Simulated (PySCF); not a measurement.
Intended: germanium monoxide (GeO), singlet, at a GFN2-xTB geometry, WB97X/cc-pVTZ (PySCF).

Input for PySCF:
```python
from pyscf import gto, scf, dft

mol = gto.Mole()
mol.atom = '''
    Ge   -0.000000   -0.000000   -0.315157
    O     0.000000    0.000000    1.260628
'''
mol.basis = 'cc-pvtz'
mol.charge = 0
mol.spin = 0
mol.verbose = 3
mol.build()

mf = dft.RKS(mol)
mf.xc = 'wb97x'
mf.max_cycles = 200
mf.conv_tol = 1e-2
mf.kernel()
```

What the program printed (banner, timings and long lists left out):

```
<class 'pyscf.dft.rks.RKS'> does not have attributes  max_cycles
converged SCF energy = -2152.31549992018
```

Find the mistake and give the fix.

mf.max_cycles is no attribute (max_cycle is), and conv_tol is loose. The run ends without an error, but with the wrong result: -2152.31550 Eh against -2152.31661 Eh for the correct input (0.69 kcal/mol). Mend: drop both lines.
```diff
 mf.xc = 'wb97x'
-mf.max_cycles = 200
-mf.conv_tol = 1e-2
 mf.kernel()
```
